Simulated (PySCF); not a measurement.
Cl3GaH2O, neutral, multiplicity 1. Atoms are numbered in the order given.

```xyz
7

Ga     0.0572     0.0561     0.0000
Cl    -0.9989     0.4728    -1.8533
Cl     2.2054     0.1369     0.0000
Cl    -0.9989     0.4728     1.8533
O     -0.4190    -1.9811     0.0000
H     -0.9748    -2.1467     0.7819
H     -0.9748    -2.1467    -0.7819
```
Charge 0, spin multiplicity 1.

Geometry: B3LYP-D3(BJ)/def2-SVP. The structure was generated by enumeration; whether it is a known compound was not checked.

Level of theory: PBE/def2-TZVP (PySCF).

Symmetry labels are those of the subgroup Cs that the program uses (full group Cs).

Computed valence orbital energies around the gap with their symmetry:
| orbital | symmetry | energy (eV) |
|---|---|---|
| HOMO−7 | A" | -9.30 |
| HOMO−6 | A' | -9.18 |
| HOMO−5 | A' | -8.08 |
| HOMO−4 | A" | -7.86 |
| HOMO−3 | A' | -7.84 |
| HOMO−2 | A" | -7.74 |
| HOMO−1 | A' | -7.67 |
| HOMO | A" | -7.46 |
| LUMO | A' | -2.17 |
| LUMO+1 | A' | -1.33 |
| LUMO+2 | A' | 0.15 |
| LUMO+3 | A" | 0.51 |
